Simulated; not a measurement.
`[AlH2][Cl]` + `P[SiH2]CCl` → `Cl[CH2][AlH][Cl]` + `[SiH3]P`  (redistribution)

Calculated with an electronic-structure code (gas phase, PBE0-D4/def2-TZVP geometries, no zero-point term in ΔE). CCSD(T)/CBS adds triple-zeta CCSD(T) − MP2 to the extrapolated MP2 energy (def2 sets, frozen cores). This one scheme is used for every species. Functionals use def2-TZVPP. B3LYP here is the variant with VWN-RPA as its local correlation; programs differ in this. HSE06 is defined as in plane-wave codes. Each species was taken in one conformer, which may not be the lowest. Close contacts that the SMILES don't draw, and that count in the energies: Al···Cl 2.46 Å in `Cl[CH2][AlH][Cl]`.

```csv
level,ΔE (kJ/mol),difference from CCSD(T)/CBS
LDA (SPW92),-18.2,-3.5
r2SCAN-D4,-22.7,-8.0
B97M-V,-11.5,3.2
B3LYP-D4,-14.3,0.4
r2SCANh-D4,-21.6,-6.9
r2SCAN0-D4,-20.0,-5.3
HSE06-D4,-16.5,-1.8
CAM-B3LYP-D4,-12.8,1.9
ωB97M-V,-16.5,-1.8
PBE,-20.2,-5.5
revPBE,-20.8,-6.1
BHLYP,-15.3,-0.6
MP2/def2-SVP,-12.9,1.8
CCSD/def2-TZVPP,-15.1,-0.4
HF/def2-QZVPP,-11.4,3.3
MP2/CBS(def2),-13.0,1.7
CCSD(T)/CBS,-14.7,0
```

Largest T1 diagnostic among the species: 0.013.

Leaving LDA and LC-ωPBE aside and taking each functional with its dispersion term where it has one, the values spread over 11.1 kJ/mol, from r2SCAN-D4 to B97M-V. From BLYP to BHLYP (50 % exact exchange), in def2-TZVPP and without D4, ΔE moves by +4.0 kJ/mol.

CCSD(T)/CBS has its own doubt, a few kJ/mol and more with outer-core shells, so smaller differences from it don't rank the levels.

Wall times of runs on species here (4 to 10 atoms): CCSD(T)/def2-SVP single point (4 runs), 0.2 to 4 s each; PBE0-D4/def2-TZVP vibrational analysis (4 runs), 2.9 s to 3.4 min each. They ran on 2 to 4 threads of Arm Neoverse V1 (where recorded). Some hosts were shared, so the times are rough. The program was a development build.
